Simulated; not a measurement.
Program: an electronic-structure code.

The input (input.yaml):

```yaml
crystal:
  periodic: [false, false, false]
  atoms:
    - { symbol: Zr, position_ang: [-0.074445, -0.003391, 0.023847] }
    - { symbol: O, position_ang: [-0.336383, -0.092793, 1.903747] }
    - { symbol: H, position_ang: [-0.306852, -0.419713, 2.769878] }
    - { symbol: F, position_ang: [1.702778, -0.181269, -0.710308] }
    - { symbol: "N", position_ang: [-1.16932, 1.546933, -0.644515] }
    - { symbol: H, position_ang: [-1.180788, 2.084334, -1.497841] }
    - { symbol: H, position_ang: [-1.818151, 1.950059, 0.001178] }
    - { symbol: "N", position_ang: [-0.88519, -1.662676, -0.853529] }
    - { symbol: H, position_ang: [-1.818224, -1.913996, -1.197532] }
    - { symbol: H, position_ang: [-0.508695, -2.595253, -0.756716] }
basis:
  gaussian: { orbitals: def2-SVP }
hamiltonian:
  xc: r2scan
  dispersion: d4
md:
  timestep: 10.0
  n_steps: 25
  ensemble: nve
  temperature: 200.0
  initial_velocities: maxwell_boltzmann
  seed: 414919
```

Run as:

```bash
$ dft run input.yaml --threads 2 --pin off --max-ram 3072MiB --backend cpu --events-out ev --progress --plain --runs-dir out
```

Task: Is this a sound run?

Result: The time step is many times too long. The program accepted the input, but its numbers aren't properties of this system. The calculation hadn't finished when its time ran out.

```
md step     0: t =     0.00 fs  T =   200.0 K  F+E_penalty+E_count = -9102.69112502 eV  E_kin = 0.206816 eV  conserved = -9102.48430902 eV  (30 SCF iters)
[... lines left out ...]
Error: SIGTERM received: run cancelled behind 112 evaluations of the mean field
```

A run of the r2SCAN-D4/def2-SVP dynamics calculation behind this (10 atoms in its input) was stopped at its time limit after 90 s of wall time on 2 threads of Arm Neoverse V1, with a peak memory of 0.24 GiB. The host was shared, and the program was a development build.
